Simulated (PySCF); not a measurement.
Structure with atom numbers: `[CH:1]#[C:2]/[C:3]([C:4]#[N:5])=[CH:6]/[CH2:7][C:8](=[CH2:9])[CH3:10]` (H(Xn): hydrogen on atom n). Ha(C9) is cis to C7; Hb(C9) is trans to C7.

GIAO PBE0/pcSseg-1 shifts (PySCF 2.14, gas phase, non-relativistic, equivalent atoms averaged), each against references optimised in the same way as the molecule (TMS, NH3).

On the GFN2-xTB geometry: C6 170.5, C8 150.6, C9 120.9, C4 119.7, C3 102.3, C1 89.7, C2 82.5, C7 46.8, C10 25.1, N5 323.2, H(C6) 6.93, Hb(C9) 5.30, Ha(C9) 5.21, H(C7) 3.33, H(C1) 2.74, H(C10) 1.90 ppm.

What changes on the PBE0-D3(BJ)/def2-SVP geometry?

Answers


```tsv
atoms	δ (ppm)	change
C6	171.5	+1.0
C8	150.1	-0.5
C9	122.9	+2.0
C4	119.4	-0.3
C3	104.4	+2.1
C1	89.1	-0.6
C2	80.1	-2.4
C7	45.1	-1.7
C10	23.5	-1.6
N5	326.5	+3.3
H(C6)	6.78	-0.15
Hb(C9)	5.25	-0.05
Ha(C9)	5.21	+0.00
H(C7)	3.17	-0.16
H(C1)	3.14	+0.40
H(C10)	1.80	-0.10
```

Bonds between heavy atoms that differ most (equivalent bonds averaged): C3–C4 1.419 → 1.439 Å, C8–C9 1.322 → 1.337 Å, C4–N5 1.146 → 1.159 Å, C1–C2 1.200 → 1.212 Å, C3–C6 1.344 → 1.355 Å. Mean change of bonds to hydrogen: C–H +0.014 Å. The two structures also differ in conformation, which adds to the changes.

Cost: of two timed runs behind this (PBE0/pcSseg-1 NMR shielding; inputs of 19 atoms), the shorter took 40 s of wall time and the longer 42 s, on one thread (processor not recorded).
